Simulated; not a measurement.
A nucleus of charge 92.1 with 91 electrons, configuration [Rn] 5f3 7s2.

Method: Dirac Kohn-Sham, PBE, spin-unpolarised, spherical densities, point nucleus; open shells fill j = l - 1/2 first; computed with a radial shooting solver on a logarithmic mesh with Libxc functionals.

Energy parts (hartree):
total: -28161.6310
kinetic: 34585.6654
electron-nucleus: -72740.5891
Hartree: 10472.6809
exchange-correlation: -479.3881

Orbitals (lengths in bohr, moments of r in powers of bohr; r(90%) holds 90 % of the orbital's charge):
| orbital | occ. | eigenvalue (hartree) | <1/r> | r(90%) |
|---|---|---|---|---|
| 1s1/2 | 2 | -4268.471 | 123.3 | 0.0252 |
| 2s1/2 | 2 | -797.7095 | 31.16 | 0.0892 |
| 2p1/2 | 2 | -769.0128 | 31.03 | 0.0773 |
| 2p3/2 | 4 | -627.5054 | 22.82 | 0.0909 |
| 3s1/2 | 2 | -201.6506 | 11.33 | 0.217 |
| 3p1/2 | 2 | -188.6579 | 11.21 | 0.209 |
| 3p3/2 | 4 | -156.0419 | 9.043 | 0.234 |
| 3d3/2 | 4 | -135.5732 | 8.946 | 0.210 |
| 3d5/2 | 6 | -128.9645 | 8.509 | 0.217 |
| 4s1/2 | 2 | -51.64045 | 4.851 | 0.457 |
| 4p1/2 | 2 | -45.79404 | 4.736 | 0.461 |
| 4p3/2 | 4 | -37.28675 | 3.989 | 0.512 |
| 4d3/2 | 4 | -28.00721 | 3.809 | 0.520 |
| 4d5/2 | 6 | -26.44422 | 3.656 | 0.536 |
| 4f5/2 | 6 | -14.25163 | 3.389 | 0.545 |
| 4f7/2 | 8 | -13.84411 | 3.331 | 0.553 |
| 5s1/2 | 2 | -11.71022 | 2.150 | 0.941 |
| 5p1/2 | 2 | -9.44400 | 2.036 | 0.987 |
| 5p3/2 | 4 | -7.43159 | 1.760 | 1.10 |
| 5d3/2 | 4 | -4.12467 | 1.537 | 1.26 |
| 5d5/2 | 6 | -3.82649 | 1.480 | 1.30 |
| 5f5/2 | 3 | -0.44392 | 0.9382 | 2.31 |
| 5f7/2 | 0 | -0.41217 | 0.9129 | 2.39 |
| 6s1/2 | 2 | -2.06589 | 0.9079 | 2.08 |
| 6p1/2 | 2 | -1.40972 | 0.8041 | 2.35 |
| 6p3/2 | 4 | -1.07620 | 0.6904 | 2.69 |
| 7s1/2 | 2 | -0.38932 | 0.3449 | 5.22 |

The highest occupied level is 7s1/2 at -10.594 eV. The configuration is held as typed, so some empty levels lie below it. Summed over all electrons, <r^2> = 82.49 bohr^2, which gives a Langevin (diamagnetic) susceptibility term of -65.3 x 10^-6 cm^3/mol.

The calculation behind this took 0.17 s on one thread (processor not recorded).
